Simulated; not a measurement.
Neutral einsteinium inside a hard spherical wall (all orbitals vanish at R), configuration held at [Rn] 5f11 7s2 and not refilled when levels cross. All-electron calculation, scalar-relativistic Kohn-Sham, LDA (Slater exchange, VWN5 correlation), spin-polarised, spherical densities, finite nucleus; open shells are filled with parallel spins first (spin-orbit coupling, left out, can overturn this in heavy ions); Fermi nuclear charge, rms radius 5.85 fm (estimated from 0.836 A^(1/3) + 0.57 fm). Program: a radial shooting solver on a logarithmic mesh with Libxc functionals. Eigenvalues in eV for spin up, with the zero of energy where the potential of the charges vanishes at infinity; a dash marks a level that is unbound or too diffuse for the functional's potential to be trusted. A positive occupied level is held by the wall or, in an anion where self-interaction has pushed it up, behind a barrier. The pressure on the wall is -dE/dV.

R (bohr) = free: E (hartree) -33778.3761; kinetic (hartree) 41032.009; e(6s) -58.885; e(6p) -25.255; e(5f) -5.443; e(7s) -4.268; e(7p, empty) -0.928; e(6d, empty) -0.920; pressure (GPa) 0
R (bohr) = 20: E (hartree) -33778.3761; kinetic (hartree) 41032.009; e(6s) -58.885; e(6p) -25.255; e(5f) -5.443; e(7s) -4.268; e(7p, empty) -0.927; e(6d, empty) -0.920; pressure (GPa) < 0.0001
R (bohr) = 15: E (hartree) -33778.3761; kinetic (hartree) 41032.009; e(6s) -58.884; e(6p) -25.254; e(5f) -5.442; e(7s) -4.267; e(7p, empty) -0.907; e(6d, empty) -0.916; pressure (GPa) < 0.0001
R (bohr) = 7: E (hartree) -33778.3448; kinetic (hartree) 41032.229; e(6s) -57.933; e(6p) -24.324; e(5f) -4.504; e(7s) -3.292; e(7p, empty) 1.510; e(6d, empty) 0.189; pressure (GPa) 1.49
R (bohr) = 4: E (hartree) -33777.5807; kinetic (hartree) 41035.756; e(6s) -51.707; e(6p) -18.535; e(5f) 1.906; e(7s) 8.769; e(7p, empty) 22.081; e(6d, empty) 8.576; pressure (GPa) 151
R (bohr) = 3.5: E (hartree) -33776.7915; kinetic (hartree) 41039.273; e(6s) -47.889; e(6p) -14.870; e(5f) 6.082; e(7s) 18.436; e(7p, empty) 36.529; e(6d, empty) 14.232; pressure (GPa) 444
R (bohr) = 1.5: E (hartree) -33686.6397; kinetic (hartree) 41358.288; e(6s) 124.38; e(6p) 202.54; e(5f) 158.12; e(7s) 529.26; e(7p, empty) 634.29; e(6d, empty) 300.75; pressure (GPa) 279000

Run times: 7 timed runs behind this took 0.31 to 0.42 s of wall time each (median 0.36 s), on one thread (processor not recorded).
